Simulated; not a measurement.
Spin polarisation of the 5f9 shell in Cf3+. Start: [Rn] 5f(up 4.5, down 4.5); electrons of 5f are moved from spin down to spin up, other shells keep equal spins. Method: scalar-relativistic Kohn-Sham, BLYP, spin-polarised, spherical densities, finite nucleus; Fermi nuclear charge, rms radius of each element as measured or else 0.836 A^(1/3) + 0.57 fm; computed with a radial shooting solver on a logarithmic mesh with Libxc functionals.

| moment (Bohr magnetons) | E - E(0) (eV) | e(5f up) (eV) | e(5f down) (eV) | 6p down minus up (eV) | 6s down minus up (eV) |
|---|---|---|---|---|---|
| 0 | 0.000 | -32.658 | -32.658 | 0.000 | 0.000 |
| 1 | -0.147 | -32.943 | -32.355 | 0.374 | 0.527 |
| 2 | -0.587 | -33.208 | -32.034 | 0.747 | 1.053 |
| 3 | -1.321 | -33.454 | -31.695 | 1.119 | 1.577 |
| 4 | -2.346 | -33.680 | -31.339 | 1.490 | 2.100 |
| 5 | -3.662 | -33.886 | -30.966 | 1.859 | 2.619 |

At moment 5 the spin-polarisation energy is -3.662 eV and the 5f exchange splitting 2.920 eV, that is 0.584 eV per Bohr magneton; E = -I m^2/4 would give I = 0.586 eV.

Timing: 6 timed runs behind this took 0.36 to 0.48 s of wall time each (median 0.41 s), on one thread (processor not recorded).
